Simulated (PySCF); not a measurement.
A GIAO shielding run with PySCF 2.14.0 with density-fitted response routines (density fitting, non-relativistic, gas phase) on Ga(CNMe)Me3 (C[N+]#[C-]->[Ga]([CH3])([CH3])[CH3], C5H12GaN):

```
$ OMP_NUM_THREADS=1 python probes_run.py task.json out

{"job": {"kind": "nmr", "xc": "B3LYP", "basis": {"default": "pcSseg-1", "Ga": "pcSseg-2"}, "pop": false}, "charge": 0, "multiplicity": 1}
Ga     0.010745     0.003582    -1.099790
C      0.025247    -0.018612     1.081377
N      0.006347    -0.020407     2.243858
C     -0.023485    -0.023159     3.650980
H      0.485926     0.871681     4.035228
H      0.482993    -0.921197     4.031748
H     -1.065908    -0.022257     3.999678
C      1.975583     0.015049    -1.451918
H      2.151243    -0.015268    -2.540275
H      2.485131    -0.859627    -1.016962
H      2.464304     0.924734    -1.068088
C     -0.984726     1.709381    -1.392149
H     -1.057217     1.906181    -2.474985
H     -0.477053     2.576119    -0.939218
H     -2.013815     1.669984    -1.000456
C     -0.981911    -1.696476    -1.429307
H     -1.987336    -1.688303    -0.978411
H     -0.443193    -2.580345    -1.051730
H     -1.115643    -1.837590    -2.514979
```

Hardware: 1 thread of an Intel Xeon, shared host.

(1) How large is the calculation?

(2) How long does it take, and how much memory does it need?

(3) And these other runs on the same molecule and hardware: GIAO shielding at PBE/pcSseg-1 (pcSseg-2 on Ga); GIAO shielding at PBE0/pcSseg-1 (pcSseg-2 on Ga); spin–spin coupling at PBE/pcJ-1 (pcSseg-1 on Ga)?

Results:

(1) 80 electrons, 225 basis functions and 1131 auxiliary functions.

(2) 120 s of wall time, with 13 SCF cycles and 4 response iterations; peak memory 1.3 GiB. Times on a shared host scatter by some tens of per cent.

(3) PBE/pcSseg-1 (pcSseg-2 on Ga): 225 functions, 2.6 min; PBE0/pcSseg-1 (pcSseg-2 on Ga): 225 functions, 2.7 min; PBE/pcJ-1 (pcSseg-1 on Ga): 323 functions, 3.4 min.
